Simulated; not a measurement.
A set of 12 reactions (group exchange), with CCSD(T)/CBS values in kJ/mol:

```json
{"reaction": "`O=C[CH2][GeH3]` + `C[O][GaH][OH]` → `[OH][GaH][GeH3]` + `COCC=O`", "ΔE": "96.2"}
{"reaction": "`ClCC(Cl)(Cl)Cl` + `C#N` → `N#CC(Cl)(Cl)Cl` + `CCl`", "ΔE": "38.0"}
{"reaction": "`N#C/C=C/C#N` + CH₄ → `C/C=C/C#N` + `C#N`", "ΔE": "13.5"}
{"reaction": "`FC(F)=[CH][AlH2]` + `O=[CH][GeH2][Cl]` → `O=[CH][GeH2][AlH2]` + `FC(F)=CCl`", "ΔE": "153.1"}
{"reaction": "`FBS` + `C[SiH2]O` → `O[SiH2]CBS` + H–F", "ΔE": "105.8"}
{"reaction": "`N=C(O)[CH2][SnH3]` + `COC(C)=O` → `C[C](=O)[SnH3]` + `COCC(=N)O`", "ΔE": "132.5"}
{"reaction": "`[SiH3][Al]([Cl])[Cl]` + CH₄ → `[CH3][Al]([SiH3])[Cl]` + HCl", "ΔE": "169.4"}
{"reaction": "`C[CH2][Al]([F])[F]` + `C[SiH]` → `CC[SiH]` + `[CH3][Al]([F])[F]`", "ΔE": "-7.0"}
{"reaction": "`FB(F)N[SiH3]` + `C=O` → `O=CB(F)F` + `N[SiH3]`", "ΔE": "130.7"}
{"reaction": "`C=CC([SiH3])=S` + GeH₄ → `[SiH3][C](=S)[GeH3]` + `C=C`", "ΔE": "6.4"}
{"reaction": "`C=C=[CH][GeH3]` + `CNCS` → `CN[CH2][GeH3]` + `C=C=CS`", "ΔE": "18.2"}
{"reaction": "`N/[C]([AlH2])=C\\C=O` + `C=C=C[SiH3]` → `C=C=[C]([AlH2])[SiH3]` + `N/C=C/C=O`", "ΔE": "-51.4"}
```

Isolated molecules relaxed with PBE0-D4/def2-TZVP; ΔE leaves out vibrations. CCSD(T)/CBS is the MP2 limit (def2-TZVPP, def2-QZVPP) plus CCSD(T) − MP2 in def2-TZVPP, frozen cores. This one scheme is used for every species. Double bonds are as drawn, so ΔE can hold a change between cis and trans. Functionals use def2-TZVPP. B3LYP here is the variant with VWN-RPA as its local correlation; programs differ in this. def2 core potentials past Kr. For Ga, Ge, Sn outer-core shells are correlated without core-valence functions, which leaves a few kJ/mol of doubt a bond. Scalar relativity is left out up to krypton. Each species was taken in one conformer, which may not be the lowest.

Task: Give the mean, mean absolute and largest difference (level minus CCSD(T)/CBS, kJ/mol) for: r2SCAN-D4, B3LYP-D4, ωB97M-V, PBE, PBE0, B3LYP, HF/def2-TZVPP, MP2/def2-TZVPP, SCS-MP2/def2-TZVPP, CCSD/def2-TZVPP, CCSD(T)/def2-TZVPP, HF/def2-QZVPP, MP2/def2-QZVPP, MP2/CBS(def2). (Best estimate.)

Result: the program gave:
```csv
level,mean,mean absolute,largest
r2SCAN-D4,1.4,5.8,15.4
B3LYP-D4,-0.1,5.8,-14.3
ωB97M-V,0.4,3.3,-9.2
PBE,-4.2,10.4,-23.4
PBE0,-2.0,6.7,-17.1
B3LYP,-0.2,7.8,-22.6
HF/def2-TZVPP,5.9,11.1,32.5
MP2/def2-TZVPP,3.2,5.3,13.7
SCS-MP2/def2-TZVPP,2.5,4.4,11.4
CCSD/def2-TZVPP,0.4,2.4,7.5
CCSD(T)/def2-TZVPP,0.2,1.7,-6.0
HF/def2-QZVPP,6.0,11.2,33.0
MP2/def2-QZVPP,3.1,5.2,14.0
MP2/CBS(def2),3.0,5.3,13.4
```

The largest T1 diagnostic in the set is 0.017, for `C=CC([SiH3])=S` (customary mark 0.02).

CCSD(T)/CBS is a level of theory with its own doubt, and the functionals carry their triple-zeta basis error, so these figures describe this set and don't rank the functionals.

Wall times of runs on species here (2 to 13 atoms): PBE0-D4/def2-TZVPP single point (46 runs), 0.15 to 7 s each on 2 to 4 threads; r2SCAN-D4/def2-TZVPP single point (46 runs), 0.5 to 12 s each on 2 to 4 threads; wB97M-V/def2-TZVPP single point (46 runs), 0.55 to 28 s each on 2 to 4 threads; CCSD(T)/def2-QZVPP single point (15 runs), 0.75 s to 3.9 min each on 2 to 4 threads, plus one NVIDIA H100 GPU for 5 of the runs; PBE0-D4/def2-TZVP relaxation (46 runs), 0.65 s to 1.8 min each on 2 to 4 threads, plus one NVIDIA H100 GPU for 2 of the runs; CCSD(T)/def2-TZVPP single point (46 runs), 0.25 s to 6.4 min each on 2 to 4 threads, plus one NVIDIA H100 GPU for 2 of the runs. They ran on various AMD EPYC, Arm Neoverse and Intel Xeon processors (where recorded). Some hosts and some GPUs were shared with other jobs. The program was a development build.
